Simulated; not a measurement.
Reaction: SrCl2 (SMILES [Sr]([Cl])[Cl]) → SrCl2 (parent SMILES [Cl][Sr][Cl], triplet)
Each species at its own B3LYP-D3(BJ)/def2-TZVP minimum. In the triplet the two chlorines have moved together into a Cl2 unit bound side-on to Sr, while the singlet keeps them apart.

Wanted: adiabatic triplet-singlet gap (electronic), in kJ/mol. Radicals and triplets start from unrestricted determinants; spin-orbit coupling is neglected. Correlated methods leave the cores frozen (noble-gas shells, and filled d and f shells in the p block). On Sr this freezes the outer-core 4s and 4p shells. Their missing correlation can shift this gap by an amount comparable to the functionals' differences from coupled cluster, so those differences aren't errors of the functionals alone. Past Kr the def2 sets carry scalar-relativistic core potentials. CBS(X,Y): correlation extrapolated as X^-3, Hartree-Fock from the larger set. A bracket is a step between two methods taken in the basis named. The spin of Cl2Sr (parent SMILES [Cl][Sr][Cl], triplet) was assumed, and the state is the lowest solution found for it.

CCSD(T)/CBS(def2-TZVPP,def2-QZVPP) + [CCSDT(Q) - CCSD(T)]/def2-SVP gives 398.0 kJ/mol.

What does PBE/def2-TZVPD give here, and how do the other levels compare?

PBE gives 334.4 kJ/mol, 63.6 kJ/mol below it. Differences of the others: B3LYP/def2-TZVPD -50.3; PBE0/def2-TZVPD -42.9; wB97M-V/def2-TZVPD -17.9; CCSD(T)/CBS(def2-TZVPP,def2-QZVPP) 1.3 kJ/mol.
